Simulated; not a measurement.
Values are calculated unless marked as measured or tabulated.
Exchange energies: the exact (Fock) value of the Kohn-Sham orbitals and density-functional approximations, in hartree. Species: Kr [Kr]; Re2+ [Xe] 4f14 5d5; Ba [Xe] 6s2; Rn [Rn]; Mg2+ [Ne]. Code: a radial shooting solver on a logarithmic mesh with Libxc functionals. Model: non-relativistic Kohn-Sham, exchange-only PBE, spin-polarised, spherical densities, point nucleus. Every spin shell is full or empty, so the densities are truly spherical. Functionals are evaluated on that one density, not self-consistently.

\begin{tabular}{lrrrrr}
functional & Kr & Re2+ & Ba & Rn & Mg2+ \\ \hline
exact & -93.7084 & -309.613 & -189.013 & -387.297 & -15.6185 \\
LDA & -88.546 & -297.75 & -180.23 & -372.89 & -14.266 \\
B88 & -93.785 & -310.11 & -189.06 & -387.38 & -15.631 \\
PBE & -93.338 & -308.82 & -188.22 & -385.83 & -15.536 \\
RPBE & -93.574 & -309.22 & -188.55 & -386.26 & -15.646 \\
OPTX & -94.543 & -315.54 & -191.53 & -394.77 & -15.627 \\
WC & -92.821 & -307.91 & -187.47 & -384.82 & -15.351 \\
AM05 & -88.958 & -298.41 & -180.78 & -373.59 & -14.464 \\
B86b & -93.784 & -309.92 & -188.99 & -387.12 & -15.642 \\
G96 & -94.031 & -311.33 & -189.69 & -388.96 & -15.647 \\
APBE & -94.124 & -310.70 & -189.56 & -388.04 & -15.726 \\
revTPSS & -92.968 & -307.08 & -187.24 & -383.68 & -15.588 \\
SCAN & -93.961 & -310.03 & -189.26 & -387.36 & -15.680 \\
TASK & -91.451 & -304.01 & -184.81 & -380.35 & -15.229 \\
\end{tabular}

Run times: 5 timed runs behind this needed 0.09 to 0.26 s of wall time each (median 0.21 s), on one thread (processor not recorded).
